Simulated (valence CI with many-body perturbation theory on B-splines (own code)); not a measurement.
**Level structure of Cf⁹³⁺**

Method: valence CI with perturbative core correlation (CI+MBPT): three valence electrons over a frozen Dirac-Fock core [He], a basis of 11 s, 11 p, 10 d, 8 f, 5 g, 2 h functions for each j, with the one-electron correlation potential Σ1 (screened to all orders), the two-electron term Σ2, the three-electron term Σ3, Breit, model QED; selected single and double excitations, second order for the rest, scaled by the run's own slope (own B-spline code, finite nucleus).

The last digits are not significant, and no measured levels were compared; by estimate large intervals hold to a few tenths of a per cent, small ones and those within an open d or f shell to about a per cent.

Levels 1 to 45 of 197, with energies above the lowest level, (2s^2 2p1/2) J=1/2. "Leading %" is the weight of the configuration and term that name the level; weights of strongly mixed levels are sums over their largest components and can fall short, so below about 35 % the name and the second component can differ from the true leading terms, or belong to a minority configuration. In the jj column 3d3/2^4 stands for four electrons in 3d with j = 3/2. Lifetimes count E1, E2, E3, M1 and M2 decay at the calculated energies, and are blank where another channel may lead or the interval is too uncertain; long ones can be off by a factor of two.

```csv
No.,Configuration,Term,J,E (eV),Leading %,Second component,Leading jj,Lifetime
1,2s2 2p,2P°,1/2,0,100,,2s^2 2p1/2 (100 %),
2,2s 2p2,4P,1/2,455,46,33 % 2s 2p2 2S,2s 2p1/2^2 (100 %),18.0 ps
3,2s2 2p,2P°,3/2,5603,99,,2s^2 2p3/2 (99 %),529 fs
4,2s 2p2,4P,3/2,5924,89,8 % 2s 2p2 2D,2s 2p1/2 2p3/2 (100 %),314 fs
5,2s 2p2,2D,5/2,5966,65,35 % 2s 2p2 4P,2s 2p1/2 2p3/2 (100 %),27.4 ps
6,2s 2p2,2D,3/2,6083,60,39 % 2s 2p2 2P,2s 2p1/2 2p3/2 (100 %),4.15 fs
7,2s 2p2,2P,1/2,6085,67,33 % 2s 2p2 4P,2s 2p1/2 2p3/2 (100 %),3.96 fs
8,2p3,2P°,3/2,6546,50,27 % 2p3 2D°,2p1/2^2 2p3/2 (99 %),5.53 fs
9,2s 2p2,4P,5/2,11547,65,34 % 2s 2p2 2D,2s 2p3/2^2 (100 %),16.9 fs
10,2s 2p2,2S,1/2,11712,67,21 % 2s 2p2 4P,2s 2p3/2^2 (100 %),5.15 fs
11,2s 2p2,2P,3/2,11713,57,33 % 2s 2p2 2D,2s 2p3/2^2 (100 %),2.67 fs
12,2p3,4S°,3/2,12070,56,44 % 2p3 2D°,2p1/2 2p3/2^2 (100 %),2.71 fs
13,2p3,2D°,5/2,12088,100,,2p1/2 2p3/2^2 (100 %),2.79 fs
14,2p3,2P°,1/2,12180,100,,2p1/2 2p3/2^2 (100 %),2.63 fs
15,2p3,2P°,3/2,17744,50,28 % 2p3 2D°,2p3/2^3 (100 %),1.81 fs
16,2s2 3s,2S,1/2,21268,98,,2s^2 3s (98 %),773 as
17,2s2 3p,2P°,1/2,21410,97,,2s^2 3p1/2 (97 %),20.0 fs
18,2s 2p 3s,4P°,1/2,21571,86,13 % 2s 2p 3s 2P°,2s 2p1/2 3s (99 %),852 as
19,2s 2p 3s,4P°,3/2,21605,57,43 % 2s 2p 3s 2P°,2s 2p1/2 3s (100 %),781 as
20,2s 2p 3s,2P°,1/2,21660,96,,2s 2p1/2 3s (99 %),920 as
21,2s 2p 3p,4D,1/2,21689,72,22 % 2s 2p 3p 2P,2s 2p1/2 3p1/2 (100 %),1.31 fs
22,2s 2p 3p,4D,3/2,21721,38,36 % 2s 2p 3p 2D,2s 2p1/2 3p1/2 (100 %),522 as
23,2s 2p 3p,4P,1/2,21805,44,32 % 2s 2p 3p 2S,2s 2p1/2 3p1/2 (99 %),885 as
24,2p2 3s,4P,1/2,22100,44,32 % 2p2 3s 2S,2p1/2^2 3s (98 %),947 as
25,2p2 3p,2P°,1/2,22206,47,37 % 2p2 3p 4D°,2p1/2^2 3p1/2 (98 %),339 as
26,2s2 3p,2P°,3/2,23065,99,,2s^2 3p3/2 (99 %),14.2 fs
27,2s2 3d,2D,3/2,23144,98,,2s^2 3d3/2 (98 %),159 as
28,2s 2p 3p,4P,3/2,23367,32,26 % 2s 2p 3p 4D,2s 2p1/2 3p3/2 (100 %),2.25 fs
29,2s 2p 3p,2D,5/2,23403,43,40 % 2s 2p 3p 4D,2s 2p1/2 3p3/2 (99 %),10.9 fs
30,2s 2p 3p,2D,3/2,23412,42,26 % 2s 2p 3p 2P,2s 2p1/2 3p3/2 (100 %),1.03 fs
31,2s 2p 3p,2P,1/2,23417,45,21 % 2s 2p 3p 2S,2s 2p1/2 3p3/2 (100 %),623 as
32,2s 2p 3d,4F°,3/2,23432,66,14 % 2s 2p 3d 2D°,2s 2p1/2 3d3/2 (100 %),581 as
33,2s 2p 3d,2F°,5/2,23468,38,36 % 2s 2p 3d 4F°,2s 2p1/2 3d3/2 (100 %),1.05 fs
34,2s 2p 3d,2P°,3/2,23489,30,26 % 2s 2p 3d 2D°,2s 2p1/2 3d3/2 (100 %),139 as
35,2s 2p 3d,4D°,1/2,23494,51,43 % 2s 2p 3d 2P°,2s 2p1/2 3d3/2 (100 %),130 as
36,2s2 3d,2D,5/2,23535,98,,2s^2 3d5/2 (98 %),197 as
37,2s 2p 3d,4P°,5/2,23829,32,31 % 2s 2p 3d 4D°,2s 2p1/2 3d5/2 (100 %),196 as
38,2p2 3p,2P°,3/2,23864,17,14 % 2s 2p 3d 2D°,2p1/2^2 3p3/2 (53 %),347 as
39,2s 2p 3d,2F°,7/2,23864,43,34 % 2s 2p 3d 4F°,2s 2p1/2 3d5/2 (100 %),198 as
40,2s 2p 3d,2F°,5/2,23879,43,28 % 2s 2p 3d 2D°,2s 2p1/2 3d5/2 (100 %),196 as
41,2s 2p 3d,2D°,3/2,23903,16,15 % 2s 2p 3d 2P°,2s 2p1/2 3d5/2 (53 %),305 as
42,2p2 3d,2D,3/2,23942,44,31 % 2p2 3d 4F,2p1/2^2 3d3/2 (99 %),1.00 fs
43,2p2 3d,2D,5/2,24341,38,17 % 2p2 3d 4D,2p1/2^2 3d5/2 (99 %),198 as
44,2s 2p 3s,4P°,5/2,27195,100,,2s 2p3/2 3s (100 %),1.19 fs
45,2s 2p 3s,2P°,3/2,27239,74,26 % 2s 2p 3s 4P°,2s 2p3/2 3s (100 %),666 as
```

The ionisation energy to 2s2 1S_0 of the next ion comes out as 37107 eV (NIST: 37100 ± 400 eV (theoretical)). All 197 levels together are meant to be complete up to 33379 eV.

Run time: the run behind this took 52 s on one thread of Intel Xeon 6975P-C (Granite Rapids). The host was shared, so the time is rough.
